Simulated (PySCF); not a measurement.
## Choosing a basis for TDDFT

Tetrahydrofurfuryl alcohol, C5H10O2.
Numbering: `[OH:1][CH2:2][C@@H:3]1[CH2:4][CH2:5][CH2:6][O:7]1` (hydrogens: H8 on O1; H9, H10 on C2; H11 on C3; H12, H13 on C4; H14, H15 on C5; H16, H17 on C6)

Structure used (PBE0-D3(BJ)/def2-SVP), in Å, numbered top down from 1:
```xyz
17
C5H10O2 angstrom
O      2.7904    0.4717   -0.3045
C      1.7980   -0.5066   -0.3533
C      0.5987   -0.1085    0.4866
C     -0.6216   -1.0197    0.3499
C     -1.7817   -0.0284    0.3271
C     -1.1509    1.1463   -0.4033
O      0.1822    1.1883    0.0563
H      2.3274    1.3086   -0.4467
H      2.2253   -1.4521    0.0200
H      1.4482   -0.6916   -1.3920
H      0.9210   -0.0143    1.5398
H     -0.6899   -1.7584    1.1605
H     -0.5753   -1.5726   -0.6037
H     -2.6832   -0.4165   -0.1685
H     -2.0559    0.2688    1.3519
H     -1.6278    2.1141   -0.1842
H     -1.1872    0.9919   -1.5004
```

TDDFT with PBE0 (PySCF), vertical singlets, core orbitals frozen in the response, spherical d and f functions. Geometry: PBE0-D3(BJ)/def2-SVP, one conformer, isolated molecule.

Problem. How do the low singlets change with the basis? Take 6-31G*, 6-31+G*, def2-SVP, def2-SVPD, aug-cc-pVDZ and def2-TZVP.

Solution. 

```
      basis  functions  diffuse  S1 (eV)  S2 (eV)  S3 (eV)  S4 (eV)  S5 (eV)  LUMO (eV)  α (au)
     6-31G*        118       no     8.10     8.54     8.85     8.91     9.21       2.50    57.0
    6-31+G*        146      yes     6.50     6.91     6.98     7.06     7.33       0.30    63.9
   def2-SVP        148       no     7.47     8.06     8.18     8.34     8.68       1.59    58.4
  def2-SVPD        226      yes     6.75     7.31     7.39     7.48     7.68       0.57    67.2
aug-cc-pVDZ        251      yes     6.14     6.54     6.65     6.72     6.99      -0.14    68.8
  def2-TZVP        277       no     7.07     7.63     7.76     7.91     8.13       1.04    65.6
```

States are compared by their number. Against the largest diffuse basis here (aug-cc-pVDZ, itself not a converged limit), sets without diffuse functions differ by up to 1.96 eV in S1 and 2.22 eV in S5; the smaller diffuse sets differ by up to 0.61 and 0.70 eV. State by state, the largest deviation of a set without diffuse functions is S1 1.96, S2 2.01, S3 2.20, S4 2.20, S5 2.22 eV. The same number needn't mean the same state in each row. Against aug-cc-pVDZ the polarisability deviates by -17% in 6-31G*, -7% in 6-31+G*, -15% in def2-SVP, -2% in def2-SVPD, -5% in def2-TZVP. A single + in a Pople set puts diffuse functions on heavy atoms only.

Wall time of the runs with 17 atoms in the input: TDDFT PBE0/6-31G*, 18 s; TDDFT PBE0/6-31+G*, 23 s; TDDFT PBE0/def2-SVP, 24 s; TDDFT PBE0/aug-cc-pVDZ, 52 s; TDDFT PBE0/def2-TZVP, 63 s; TDDFT PBE0/def2-SVPD, 2.5 min. They ran on one thread (processor not recorded). The times give a sense of scale, and aren't a controlled comparison.
